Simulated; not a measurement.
Reactions of `B[SiH2]N[SiH3]`.

Calculated with an electronic-structure code (gas phase, PBE0-D4/def2-TZVP geometries, no zero-point term in ΔE). CCSD(T)/CBS adds triple-zeta CCSD(T) − MP2 to the extrapolated MP2 energy (def2 sets, frozen cores). This one scheme is used for every species. DFT in def2-TZVPP. For Ge, Mg outer-core shells are correlated without core-valence functions, which leaves a few kJ/mol of doubt a bond. Scalar relativity is left out up to krypton. One conformer a species, not always the lowest. Close contacts that the SMILES don't draw, and that count in the energies: F···B 1.84 Å in `B[SiH2][SiH2]CF`.

```
                                                                              reaction  CCSD(T)/CBS(def2) (kcal/mol)
                         `B[SiH2]N[SiH3]` + `FC[SiH3]` → `B[SiH2][SiH2]CF` + `N[SiH3]`                             ?
                  `B[SiH2]N[SiH3]` + `C[S][Mg][OH]` → `C[S][Mg][O][SiH3]` + `B[SiH2]N`                         -16.4
                `B[SiH2]N[SiH3]` + `[OH][GeH2][F]` → `[F][GeH2][O][SiH3]` + `B[SiH2]N`                         -10.6
`B[SiH2]N[SiH3]` + `[CH3][Al]([CH3])[NH2]` → `B[NH][Al]([CH3])[CH3]` + `[SiH3]N[SiH3]`                             ?
                     `B[SiH2]N[SiH3]` + `CNB[SiH3]` → `CN([SiH3])B[SiH3]` + `B[SiH2]N`                           6.2
                         `B[SiH2]N[SiH3]` + `O[SiH2]F` → `B[SiH2]O[SiH2]F` + `N[SiH3]`                         -11.4
```

Fill in the missing values. (Best estimate.)

The program gave: `B[SiH2]N[SiH3]` + `FC[SiH3]` → `B[SiH2][SiH2]CF` + `N[SiH3]`: +7.5 kcal/mol; `B[SiH2]N[SiH3]` + `[CH3][Al]([CH3])[NH2]` → `B[NH][Al]([CH3])[CH3]` + `[SiH3]N[SiH3]`: -37.5 kcal/mol.

Largest T1 diagnostic: 0.014, for `B[SiH2][SiH2]CF`.

Wall-clock times of runs on species here (6 to 15 atoms): PBE0-D4/def2-TZVPP single point (16 runs), 0.6 to 6 s each on 2 to 4 threads; CCSD(T)/def2-TZVPP single point (16 runs), 2.6 s to 9.9 min each on 2 to 4 threads, plus one NVIDIA H100 GPU for 3 of the runs. They ran on various AMD EPYC and Arm Neoverse processors (where recorded). Some hosts and some GPUs were shared with other jobs. The program was a development build.
